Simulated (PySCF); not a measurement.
PySCF 2.14 output of an unrestricted PBE calculation on a single atom or ion in aug-cc-pwCVDZ-PP with ECP60MDF, with scalar relativity through the core potential:

```
SCF conv_tol = 1e-09
number electrons alpha = 14  beta = 12
    J. P. Perdew, K. Burke, and M. Ernzerhof.,  Phys. Rev. Lett. 77, 3865 (1996)
    J. P. Perdew, K. Burke, and M. Ernzerhof.,  Phys. Rev. Lett. 78, 1396 (1997)
    J. P. Perdew, K. Burke, and M. Ernzerhof.,  Phys. Rev. Lett. 77, 3865 (1996)
    J. P. Perdew, K. Burke, and M. Ernzerhof.,  Phys. Rev. Lett. 78, 1396 (1997)
cycle= 1 E= -288.315792978359  delta_E= -0.00764  |g|= 0.0193  |ddm|= 0.823
cycle= 2 E= -288.315851843021  delta_E= -5.89e-05  |g|= 0.0194  |ddm|= 0.114
cycle= 3 E= -288.315973777359  delta_E= -0.000122  |g|= 0.00105  |ddm|= 0.0445
cycle= 4 E= -288.315974550047  delta_E= -7.73e-07  |g|= 8.42e-05  |ddm|= 0.00451
cycle= 5 E= -288.315974554148  delta_E= -4.1e-09  |g|= 8.57e-06  |ddm|= 0.000353
cycle= 6 E= -288.315974554184  delta_E= -3.68e-11  |g|= 2.67e-07  |ddm|= 3.44e-05
converged SCF energy = -288.315974554184  <S^2> = 2.000523  2S+1 = 3.0003486
```

The run itself started from symmetry-adapted Hartree-Fock orbitals and held the occupation by maximum overlap, on a logarithmic radial grid, so the iterations belong to that start.

Problem. Which element, charge and spin multiplicity is this?

Solution. Rn (radon, neutral), multiplicity 3; the state was [Xe] 4f14 5d10 6s2 6p5 6d1, one real determinant (an excited configuration).

⟨L²⟩ = 7.96 against 12 for a pure F term, so this real determinant mixes terms. Energies and moments cover only the electrons outside the core potential. Spin-orbit coupling, absent here, splits the open shell strongly. The outer electron is Rydberg-like, and this basis confines it to a smaller radius and binds it less than a complete one would. At PBE the highest occupied level has a positive energy, so only the finite basis holds that electron; for this excited configuration the basis is too tight for the outer shell.
